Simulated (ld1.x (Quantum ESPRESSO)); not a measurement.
lithium: RRKJ pseudisation with LDA (PZ), non-relativistic reference atom.

lithium (Li), norm-conserving RRKJ (Kleinman–Bylander form), made with ld1.x (Quantum ESPRESSO) 7.5 (LDA (PZ), non-relativistic). Core [He], reference 2s1 2p0. Waves: 2s (bound): rc 3.45 bohr; 2p (bound, empty): rc 4.20 bohr. Local part: the p channel. Core correction: a·sin(br)/r model core, default radius (core density twice the valence density). rho0 = 0.02.

Problem. Does the generator finish with these settings?

Solution. No. ld1.x (Quantum ESPRESSO) 7.5 stopped with "compute_chi: n is too large": the Bessel-function wave could not be built (negative determinant in compute_phi), and the routine for χ then failed on it.

Cost: the calculation behind this lasted 0.04 s of wall time on one thread (processor not recorded).
